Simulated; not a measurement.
Reactions of C$_{2}$HF$_{2}$N (`FC1=C(F)N1`).

Computed with an electronic-structure code on PBE0-D4/def2-TZVP structures; ΔE is electronic, products minus reactants. CBS: MP2 limit from def2 TZ/QZ plus the TZ coupled-cluster correction, frozen cores. This one scheme is used for every species, atoms too. Functionals use def2-TZVPP. No spin–orbit coupling; open shells (•) take unrestricted orbitals. Spin–orbit coupling would lower the free atoms: a little for C, F. Each species was taken in one conformer, which may not be the lowest.

| reaction | PBE0-D4 (eV) | ωB97X-V (eV) | r2SCAN-D4 (eV) |
| --- | --- | --- | --- |
| `FC1=C(F)N1` + `CF` → `FCC1=C(F)N1` + H–F | -1.05 | -0.98 | -1.07 |
| `FC1=C(F)N1` + H₂ → `FC1=CN1` + H–F | -1.38 | -1.36 | -1.35 |
| `FC1=C(F)N1` → 2 C• + 2 F• + H• + N• | 23.77 | 23.43 | 23.44 |
| `FC1=C(F)N1` + SiH₄ → `FC1=C([SiH3])N1` + H–F | -1.60 | -1.52 | -1.66 |

Task: Give the CCSD(T)/CBS values in the same order. (Best estimate.)

Result: The calculation gave: -1.13, -1.55, 23.16, -1.78 eV.

Largest T1 diagnostic: 0.014, for `FC1=C([SiH3])N1`.

Wall times of runs on species here (2 to 9 atoms): PBE0-D4/def2-TZVPP single point (8 runs), 0.05 to 3.7 s each; PBE0-D4/def2-TZVP relaxation (8 runs), 0.15 to 69 s each. They ran on 2 to 4 threads of various Arm Neoverse processors (where recorded). Some hosts were shared, and the program was a development build.
